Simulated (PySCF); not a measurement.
PySCF input (M06-2X/def2-TZVPD):

```python
from pyscf import gto, scf, dft

mol = gto.M(
    atom='''
    C     0.14388870   -0.07978109    1.14411330
    Br    0.90124617    1.39283035   -0.11631489
    Br   -0.92591281   -1.37915359   -0.07981882
    ''',
    basis='def2-tzvpd',
    charge=-1,
    spin=1,
    verbose=4,
)

mf = dft.UKS(mol, xc='m062x').density_fit(auxbasis='def2-universal-jkfit')
mf.grids.level = 4
mf.conv_tol = 1e-9
mf.max_cycle = 100
mf.max_memory = 1500
mf.kernel()
if not mf.converged:
    mf = mf.newton()
    mf.kernel(mf.make_rdm1())
for _ in range(2):
    mo, _, stable, _ = mf.stability(return_status=True)
    if stable:
        break
    mf.kernel(mf.make_rdm1(mo, mf.mo_occ))
mf.analyze()
```

Output:

```
PySCF version 2.14.0

[INPUT] verbose = 4
[INPUT] num. atoms = 3
[INPUT] num. electrons = 77
[INPUT] charge = -1
[INPUT] spin (= nelec alpha-beta = 2S) = 1
[INPUT] symmetry False subgroup None
[INPUT] Mole.unit = angstrom
[INPUT] Symbol           X                Y                Z      unit          X                Y                Z       unit  Magmom
[INPUT]  1 C      0.143888700000  -0.079781090000   1.144113300000 AA    0.271910235420  -0.150764410019   2.162060792472 Bohr   0.0
[INPUT]  2 Br     0.901246170000   1.392830350000  -0.116314890000 AA    1.703108432113   2.632067899482  -0.219803286309 Bohr   0.0
[INPUT]  3 Br    -0.925912810000  -1.379153590000  -0.079818820000 AA   -1.749721626126  -2.606222568811  -0.150835709386 Bohr   0.0

nuclear repulsion = 302.039930616909
number of shells = 51
number of NR pGTOs = 276
number of NR cGTOs = 151
basis = def2-tzvpd
ecp = {}

******** <class 'pyscf.df.df_jk.DFUKS'> ********
method = DFUKS
initial guess = minao
damping factor = 0
level_shift factor = 0
DIIS = <class 'pyscf.scf.diis.CDIIS'>
diis_start_cycle = 1
diis_space = 8
diis_damp = 0
SCF conv_tol = 1e-09
SCF conv_tol_grad = None
SCF max_cycles = 100
direct_scf = False
number electrons alpha = 39  beta = 38
XC library pyscf.dft.libxc version 7.1.2
    S. Lehtola, C. Steigemann, M. J. T. Oliveira, and M. A. L. Marques,  SoftwareX 7, 1–5 (2018)
XC functionals = m062x
    Y. Zhao and D. G. Truhlar,  Theor. Chem. Acc. 120, 215 (2008)
    Y. Zhao and D. G. Truhlar,  Theor. Chem. Acc. 120, 215 (2008)
radial grids:
    Treutler-Ahlrichs [JCP 102, 346 (1995); DOI:10.1063/1.469408] (M4) radial grids

becke partition: Becke, JCP 88, 2547 (1988); DOI:10.1063/1.454033
pruning grids: <function nwchem_prune>
grids dens level: 4
symmetrized grids: False
atomic radii adjust function: <function treutler_atomic_radii_adjust>
small_rho_cutoff = 0
Set gradient conv threshold to 3.16228e-05
tot grids = 88984
******** <class 'pyscf.df.df.DF'> ********
auxbasis = def2-universal-jkfit
init E= -5184.10390695886
  alpha nocc = 39  HOMO = -0.11694817535038  LUMO = -0.0455872005163442
  beta  nocc = 38  HOMO = -0.273094357964251  LUMO = -0.116948175350387

WARN: HOMO -0.11694817535038 >= LUMO -0.116948175350387

cycle= 1 E= -5186.4146969463  delta_E= -2.31  |g|= 0.23  |ddm|= 1.25
[...]
  beta  nocc = 38  HOMO = -0.103974336704454  LUMO = 0.124682949855814
  HOMO = -0.0656036573271  LUMO = 0.124682949856  gap/eV = 5.17796
Extra cycle  E= -5186.44848419341  delta_E= 5.64e-11  |g|= 1.69e-05  |ddm|= 2.73e-05
converged SCF energy = -5186.44848419341  <S^2> = 0.76242677  2S+1 = 2.0123884
uhf_internal: lowest eigs of H = [0.15070339 0.21986126 0.22008724]
<class 'pyscf.df.df_jk.DFUKS'> wavefunction is stable in the internal stability analysis
**** SCF Summaries ****
Total Energy =                       -5186.448484193408149
Nuclear Repulsion Energy =             302.039930616909373
One-electron Energy =                -7834.988402762373880
Two-electron Energy =                 2346.499987952056472
Two-electron Coulomb Energy =         2534.786060493182504
DFT Exchange-Correlation Energy =     -188.286072541126117
HOMO-LUMO gap [eV] =                     5.177962322490148
**** MO energy ****
                             alpha | beta                alpha | beta
MO #1   energy= -485.177819263765  | -485.177845473525  occ= 1 | 1
MO #2   energy= -485.177818857648  | -485.177845013781  occ= 1 | 1
MO #3   energy= -63.1623832730961  | -63.1623493506018  occ= 1 | 1
MO #4   energy= -63.1623828747922  | -63.1623489410418  occ= 1 | 1
MO #5   energy= -56.9810835620554  | -56.981469218291   occ= 1 | 1
MO #6   energy= -56.981080118953   | -56.9814657581906  occ= 1 | 1
MO #7   energy= -56.9800610557769  | -56.9797438927874  occ= 1 | 1
MO #8   energy= -56.9800588795046  | -56.979741362001   occ= 1 | 1
MO #9   energy= -56.979758771355   | -56.9795911592859  occ= 1 | 1
MO #10  energy= -56.9797562616679  | -56.9795889743344  occ= 1 | 1
MO #11  energy= -10.4440670137506  | -10.4359882381647  occ= 1 | 1
MO #12  energy= -8.82795995530886  | -8.82798401547338  occ= 1 | 1
MO #13  energy= -8.82795758298955  | -8.82798139343378  occ= 1 | 1
MO #14  energy= -6.64932368806968  | -6.65023874356179  occ= 1 | 1
MO #15  energy= -6.64932231763395  | -6.65023733492866  occ= 1 | 1
MO #16  energy= -6.64492729880315  | -6.64423065717948  occ= 1 | 1
MO #17  energy= -6.64492626757325  | -6.64422932962991  occ= 1 | 1
MO #18  energy= -6.6442170946849   | -6.64401490479074  occ= 1 | 1
MO #19  energy= -6.6442158021689   | -6.64401377143843  occ= 1 | 1
MO #20  energy= -2.68335168216502  | -2.68366684191585  occ= 1 | 1
MO #21  energy= -2.68334089134932  | -2.68365896512366  occ= 1 | 1
MO #22  energy= -2.68172775387419  | -2.68160808838149  occ= 1 | 1
MO #23  energy= -2.68172670669756  | -2.68160635398203  occ= 1 | 1
MO #24  energy= -2.68122623959331  | -2.68159066948964  occ= 1 | 1
MO #25  energy= -2.68122231321545  | -2.6815855606065   occ= 1 | 1
MO #26  energy= -2.67661275551107  | -2.67626329103819  occ= 1 | 1
MO #27  energy= -2.67661015979742  | -2.6762626021649   occ= 1 | 1
MO #28  energy= -2.67660197321665  | -2.67625982811838  occ= 1 | 1
MO #29  energy= -2.67660002110509  | -2.67625776412006  occ= 1 | 1
MO #30  energy= -0.692120862975408 | -0.682512012586709 occ= 1 | 1
MO #31  energy= -0.646618967207058 | -0.645631644143808 occ= 1 | 1
MO #32  energy= -0.451088499917145 | -0.407857169722668 occ= 1 | 1
MO #33  energy= -0.23433095767957  | -0.225728975729954 occ= 1 | 1
MO #34  energy= -0.212318995459608 | -0.202547062300387 occ= 1 | 1
MO #35  energy= -0.209681082191381 | -0.186676484994523 occ= 1 | 1
MO #36  energy= -0.165681064696179 | -0.158641024762283 occ= 1 | 1
MO #37  energy= -0.144943202682323 | -0.145360678330892 occ= 1 | 1
MO #38  energy= -0.12106234996622  | -0.103974336704454 occ= 1 | 1
MO #39  energy= -0.0656036573270917 | 0.124682949855814  occ= 1 | 0
MO #40  energy= 0.125352514728194  | 0.126848673209684  occ= 0 | 0
MO #41  energy= 0.126262001094442  | 0.157103283845435  occ= 0 | 0
MO #42  energy= 0.163025909615528  | 0.162877855523663  occ= 0 | 0
MO #43  energy= 0.164504918903659  | 0.165684015565796  occ= 0 | 0
MO #44  energy= 0.16717905185581   | 0.16697796966127   occ= 0 | 0
MO #45  energy= 0.170062108840869  | 0.171178871660362  occ= 0 | 0
MO #46  energy= 0.172770310438688  | 0.176778502615472  occ= 0 | 0
MO #47  energy= 0.21669547817737   | 0.224372597954375  occ= 0 | 0
MO #48  energy= 0.223900799122804  | 0.231936633953913  occ= 0 | 0
MO #49  energy= 0.271247837251527  | 0.273108644537211  occ= 0 | 0
MO #50  energy= 0.290559101488976  | 0.291491455759223  occ= 0 | 0
MO #51  energy= 0.298822412572     | 0.296523884569892  occ= 0 | 0
MO #52  energy= 0.301316728907569  | 0.299517478978796  occ= 0 | 0
MO #53  energy= 0.332812031197281  | 0.329653653071763  occ= 0 | 0
MO #54  energy= 0.334019479349135  | 0.342886014421689  occ= 0 | 0
MO #55  energy= 0.342983561925095  | 0.344096762192445  occ= 0 | 0
MO #56  energy= 0.347659615046829  | 0.349942328146205  occ= 0 | 0
MO #57  energy= 0.350320479484457  | 0.352624956359903  occ= 0 | 0
MO #58  energy= 0.38016686416982   | 0.383612139091842  occ= 0 | 0
MO #59  energy= 0.385709943819374  | 0.384359200917711  occ= 0 | 0
MO #60  energy= 0.395264416102215  | 0.398480641922634  occ= 0 | 0
MO #61  energy= 0.430827841700686  | 0.41903978750467   occ= 0 | 0
MO #62  energy= 0.437937414052376  | 0.419510228416756  occ= 0 | 0
MO #63  energy= 0.462178626843617  | 0.461614769841578  occ= 0 | 0
MO #64  energy= 0.500851645201127  | 0.490947243842108  occ= 0 | 0
MO #65  energy= 0.522261692654439  | 0.520403576792516  occ= 0 | 0
MO #66  energy= 0.522769806258705  | 0.522247750699767  occ= 0 | 0
MO #67  energy= 0.552199327116906  | 0.553050857321995  occ= 0 | 0
MO #68  energy= 0.595712147798179  | 0.594481362159734  occ= 0 | 0
MO #69  energy= 0.609233476694798  | 0.609468194110791  occ= 0 | 0
MO #70  energy= 0.611279837277018  | 0.609748725544003  occ= 0 | 0
MO #71  energy= 0.61858620096826   | 0.619455936911185  occ= 0 | 0
MO #72  energy= 0.626668815729527  | 0.627642292809141  occ= 0 | 0
MO #73  energy= 0.630628303103121  | 0.64002594663934   occ= 0 | 0
MO #74  energy= 0.661369476298508  | 0.660420034395952  occ= 0 | 0
MO #75  energy= 0.663275718876702  | 0.665571319104204  occ= 0 | 0
MO #76  energy= 0.6819378365681    | 0.68208355496757   occ= 0 | 0
MO #77  energy= 0.689344264988943  | 0.682225222282233  occ= 0 | 0
MO #78  energy= 0.700259237765104  | 0.699285476186962  occ= 0 | 0
MO #79  energy= 0.704056374798005  | 0.700307123703046  occ= 0 | 0
MO #80  energy= 0.714556055479069  | 0.709671266838459  occ= 0 | 0
MO #81  energy= 0.722882648524419  | 0.714848645185567  occ= 0 | 0
MO #82  energy= 0.74668447094939   | 0.747593947171589  occ= 0 | 0
MO #83  energy= 0.767175872461304  | 0.768718200068577  occ= 0 | 0
MO #84  energy= 0.799518953059511  | 0.800484913086084  occ= 0 | 0
MO #85  energy= 0.837749015938098  | 0.836785411879756  occ= 0 | 0
MO #86  energy= 1.09077204910808   | 1.10625793292679   occ= 0 | 0
MO #87  energy= 1.11576911106819   | 1.13029897925202   occ= 0 | 0
MO #88  energy= 1.14272470138102   | 1.1581106080205    occ= 0 | 0
MO #89  energy= 1.17568783657523   | 1.18734879102432   occ= 0 | 0
MO #90  energy= 1.20033023780277   | 1.2045633457313    occ= 0 | 0
MO #91  energy= 1.41448709069934   | 1.40945977323761   occ= 0 | 0
MO #92  energy= 1.421720496611     | 1.41749157411813   occ= 0 | 0
MO #93  energy= 1.6017469998571    | 1.61084382808834   occ= 0 | 0
MO #94  energy= 1.63401331931695   | 1.6358330743672    occ= 0 | 0
MO #95  energy= 1.63957591903021   | 1.66388454969931   occ= 0 | 0
MO #96  energy= 1.66435218216949   | 1.66832971212362   occ= 0 | 0
MO #97  energy= 1.69166372359235   | 1.69522537954367   occ= 0 | 0
MO #98  energy= 1.70616284748646   | 1.71679142058468   occ= 0 | 0
MO #99  energy= 1.72026072208826   | 1.72199743827635   occ= 0 | 0
MO #100 energy= 1.72495939801903   | 1.72820487596318   occ= 0 | 0
MO #101 energy= 1.72700770940414   | 1.7332903883038    occ= 0 | 0
MO #102 energy= 1.73696239987055   | 1.74118317021285   occ= 0 | 0
MO #103 energy= 1.74708715373051   | 1.74829542558322   occ= 0 | 0
MO #104 energy= 1.75241469661646   | 1.75293014477197   occ= 0 | 0
[...]
```
